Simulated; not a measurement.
A set of 12 reactions (group exchange), with CCSD(T)/CBS values in kJ/mol:

```
                                                                             reaction      ΔE
                             `[NH2][AlH][Br]` + `O[SiH3]` → `[NH2][AlH][SiH2]O` + HBr   180.0
                                            `C=CC[SiH3]` + `C#CC` → `C=CCC#CC` + SiH₄    21.6
                                  `C[Te][SiH2]O` + `CC=S` → `C[Te]C(C)=S` + `O[SiH3]`    52.4
                              `O[SiH2]CS` + `C=C1C=C1OC` → `CO[SiH2]CS` + `C=C1C=C1O`    15.9
                     `C[SiH2][SiH](Cl)Cl` + `[AlH3]` → `C[SiH2][SiH]([AlH2])Cl` + HCl    90.8
                   `[CH3][In]([SH])[SH]` + `O[SiH3]` → `[CH3][In]([SH])[SiH2]O` + H₂S    74.4
                `CN([SiH3])B[SiH3]` + `B1B[SiH2]1` → `[SiH3]B1B[SiH2]1` + `CNB[SiH3]`     7.6
                                            `CBS` + `NCOC=[Se]` → `CBOC=[Se]` + `NCS`     2.4
`[GeH3][NH][GeH3]` + `[AlH2][CH2][AlH2]` → `[AlH2][CH]([AlH2])[GeH3]` + `[NH2][GeH3]`    -0.6
                            `O[SiH2]BO[SiH3]` + `CCCSC` → `CSBO[SiH3]` + `CCC[SiH2]O`  -146.6
                                          `BB(C)C` + `CC1=CS1` → `BC1=C(C)S1` + `CBC`   -85.5
                           `C[Se][Al]([F])[F]` + `CC=N` → `C[Se]CC=N` + `[F][AlH][F]`   144.2
```

Program: an electronic-structure code. Geometries: PBE0-D4/def2-TZVP. ΔE: electronic, gas phase. CBS: MP2 limit from def2 TZ/QZ plus the TZ coupled-cluster correction, frozen cores. This one scheme is used for every species. DFT in def2-TZVPP. B3LYP here is the variant with VWN-RPA as its local correlation; programs differ in this. Elements past krypton have def2 core potentials. For Br, Ge, In, Se, Te outer-core shells are correlated without core-valence functions, which leaves a few kJ/mol of doubt a bond. Scalar relativity is left out up to krypton. One conformer a species, not always the lowest.

Problem. Give the mean, mean absolute and largest difference (level minus CCSD(T)/CBS, kJ/mol) for: PBE-D4, r2SCAN-D4, PBE0-D4, B3LYP-D4, ωB97X-V, r2SCAN, MP2/def2-TZVPP, SCS-MP2/def2-TZVPP, CCSD/def2-TZVPP, CCSD(T)/def2-TZVPP, HF/def2-QZVPP, MP2/def2-QZVPP, SCS-MP2/def2-QZVPP, HF/CBS(def2). (Estimate.)

Solution. The program gave:
```
             level  mean  mean absolute  largest
            PBE-D4  -7.0            9.8    -24.2
         r2SCAN-D4  -2.3            6.2    -21.5
           PBE0-D4  -3.2            6.3    -13.2
          B3LYP-D4  -1.8            4.3    -15.3
           ωB97X-V   1.7            4.3     10.3
            r2SCAN  -2.0            6.3    -21.4
    MP2/def2-TZVPP  -0.1            5.5     10.0
SCS-MP2/def2-TZVPP   1.2            4.2      8.4
   CCSD/def2-TZVPP   0.9            2.4      7.8
CCSD(T)/def2-TZVPP  -1.1            2.3      4.5
     HF/def2-QZVPP   9.5           12.2     30.6
    MP2/def2-QZVPP   0.5            5.1     11.6
SCS-MP2/def2-QZVPP   1.8            3.9     10.5
      HF/CBS(def2)   9.5           12.3     30.6
```

The largest T1 diagnostic in the set is 0.018, for `BC1=C(C)S1` (customary mark 0.02).

CCSD(T)/CBS is a level of theory with its own doubt, and the functionals carry their triple-zeta basis error, so these figures describe this set and don't rank the functionals.

Wall times of runs on species here (2 to 15 atoms): PBE-D4/def2-TZVPP single point (46 runs), 0.2 to 6.5 s each on 2 to 4 threads, plus one NVIDIA H100 GPU for one of the runs; B3LYP-D4/def2-TZVPP single point (46 runs), 0.25 to 15 s each on 2 to 4 threads, plus one NVIDIA H100 GPU for one of the runs; CCSD(T)/def2-QZVPP single point (6 runs), 0.95 to 12 s each on 2 threads, plus one NVIDIA H100 GPU for one of the runs; wB97X-V/def2-TZVPP single point (46 runs), 0.45 to 23 s each on 2 to 4 threads, plus one NVIDIA H100 GPU for one of the runs; PBE0-D4/def2-TZVP relaxation (46 runs), 0.6 s to 2.6 min each on 2 to 4 threads, plus one NVIDIA H100 GPU for one of the runs; CCSD(T)/def2-TZVPP single point (46 runs), 0.25 s to 22 min each on 2 to 4 threads, plus one NVIDIA H100 GPU for one of the runs. They ran on various AMD EPYC, Arm Neoverse and Intel Xeon processors (where recorded). Some hosts and some GPUs were shared, so the times are rough. The program was a development build.
